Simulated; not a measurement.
Species: Sr+. Configuration: [Kr] 5s1. Calculated with a radial shooting solver on a logarithmic mesh with Libxc functionals: Dirac Kohn-Sham, PBE, spin-unpolarised, spherical densities, finite nucleus; Fermi nuclear charge, rms radius 4.224 fm.

Spin-orbit splittings of the eigenvalues, e(l+1/2) - e(l-1/2), with zeta = 2 splitting/(2l+1) and mean radii in bohr:

| shell | occ. | splitting (eV) | zeta (eV) | <r> j=l-1/2 | <r> j=l+1/2 |
|---|---|---|---|---|---|
| 2p | 6 | 68.41 | 45.61 | 0.1475 | 0.1517 |
| 3p | 6 | 10.49 | 6.992 | 0.4913 | 0.5018 |
| 3d | 10 | 1.830 | 0.7321 | 0.4961 | 0.4998 |
| 4p | 6 | 1.167 | 0.7781 | 1.539 | 1.572 |

Timing: the run behind this took 0.15 s on one thread of Intel Xeon Platinum 8488C. The host was shared with other jobs.
